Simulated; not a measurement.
Kinetic energies: the exact non-interacting value of the Kohn-Sham orbitals and orbital-free approximations, as 100 (|E| - |E exact|)/|E exact|, negative where the magnitude is too small. Species: Hg [Hg]; B2+ [He] 2s1. All-electron calculation, non-relativistic Kohn-Sham, exchange-only B88, spin-polarised, spherical densities, point nucleus. Program: a radial shooting solver on a logarithmic mesh with Libxc functionals. Every spin shell is full or empty, so the densities are truly spherical. Functionals are evaluated on that one density, not self-consistently.

functional	Hg	B2+
exact (hartree)	18409.2	23.3653
Thomas-Fermi	-4.62	-9.98
von Weizsacker	-64.60	-4.95
TF + vW	+30.78	+85.07
TF + vW/9	-0.69	+0.58
TF + vW/5	+2.46	+9.03
APBEK	+0.04	+0.34
Thakkar	-0.78	+0.61
LKT	+15.90	+56.22
PG1	+12.40	+48.86
Ernzerhof	-0.48	+3.37

Cost: of two timed runs behind this, the shorter took 0.12 s of wall time and the longer 0.44 s, on one thread (processor not recorded).
